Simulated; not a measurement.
Reactions of BFH7NSi2 (`BN([SiH3])[SiH2]F`).

Program: an electronic-structure code. Geometries: PBE0-D4/def2-TZVP. ΔE: electronic, gas phase. CBS: MP2 limit from def2 TZ/QZ plus the TZ coupled-cluster correction, frozen cores. Double bonds are as drawn, so ΔE can hold a change between cis and trans. For Ga, Se, Ti outer-core shells are correlated without core-valence functions, which leaves a few kJ/mol of doubt a bond. Scalar relativity is left out up to krypton. Each species was taken in one conformer, which may not be the lowest.

(1) Order these by ΔE at CCSD(T)/CBS, lowest first. (An estimate is asked.)
A. `BN([SiH3])[SiH2]F` + `CN[SiH3]` → `CN([SiH3])[SiH2]F` + `BN[SiH3]`
B. `BN([SiH3])[SiH2]F` + `C#CCC` → `BCC#C` + `CN([SiH3])[SiH2]F`
C. `BN([SiH3])[SiH2]F` + `B/C=C/[SiH3]` → `B/C=C/B` + `F[SiH2]N([SiH3])[SiH3]`
D. `BN([SiH3])[SiH2]F` + `BNC` → `BN(C)[SiH3]` + `BN[SiH2]F`
E. `BN([SiH3])[SiH2]F` + `[SiH3][SiH2][GaH2]` → `B[SiH2][SiH3]` + `F[SiH2][N]([SiH3])[GaH2]`
F. `BN([SiH3])[SiH2]F` + `[SiH3]O[SiH2][SiH3]` → `F[SiH2]O[SiH2][SiH3]` + `BN([SiH3])[SiH3]`
G. `BN([SiH3])[SiH2]F` + `CO[SiH3]` → `BN([SiH3])[SiH3]` + `FCO[SiH3]`
H. `BN([SiH3])[SiH2]F` + `C[Se][Ti]([OH])([F])[Cl]` → `BN([SiH3])[SiH2]Cl` + `C[Se][Ti]([OH])([F])[F]`

Largest T1 diagnostic: 0.023, for `C[Se][Ti]([OH])([F])[Cl]`.

Answers

(1) A (-21.2 kJ/mol), F (-6.5 kJ/mol), D (+4.1 kJ/mol), H (+35.6 kJ/mol), C (+49.7 kJ/mol), E (+91.0 kJ/mol), B (+159.7 kJ/mol), G (+199.0 kJ/mol).

Wall-clock times of runs on species here (9 to 13 atoms): PBE0-D4/def2-TZVP relaxation (23 runs), 4.7 s to 3.1 min each on 2 to 4 threads, plus one NVIDIA H100 GPU for 3 of the runs; PBE0-D4/def2-TZVP vibrational analysis (17 runs), 28 s to 3.8 min each on 2 to 4 threads. They ran on various AMD EPYC, Arm Neoverse and Intel Xeon processors (where recorded). Some hosts and some GPUs were shared with other jobs. The program was a development build.
